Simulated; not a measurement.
Coherent X-ray form factor from a spherical all-electron density. Method: Dirac Kohn-Sham, RPBE, spin-unpolarised, spherical densities, finite nucleus; Fermi nuclear charge, rms radius of each element as measured or else 0.836 A^(1/3) + 0.57 fm; computed with a radial shooting solver on a logarithmic mesh with Libxc functionals.

sin(theta)/lambda (1/angstrom)  f0 (electrons)
0.05                                   102.472
0.1                                     98.732
0.15                                    94.103
0.2                                     89.253
0.25                                    84.404
0.3                                     79.661
0.4                                     70.867
0.5                                     63.358
0.6                                     57.152
0.8                                     47.754
1                                       41.009
1.25                                    34.718
1.5                                     29.715
2                                       21.916

The species is in the configuration that NIST lists as its ground one. Which atom or ion scatters so?

Answer. Neutral rutherfordium, [Rn] 5f14 6d2 7s2. Extrapolating in s^2 from the first two rows gives f0(0) = 103.7, near the electron count 104; among species with that count, the fall with angle is slower the higher Z, and the table is that of Z = 104; from so few rows the species is fixed only to a neighbour or two.

The calculation behind this took 0.31 s (wall time) on one thread (processor not recorded).
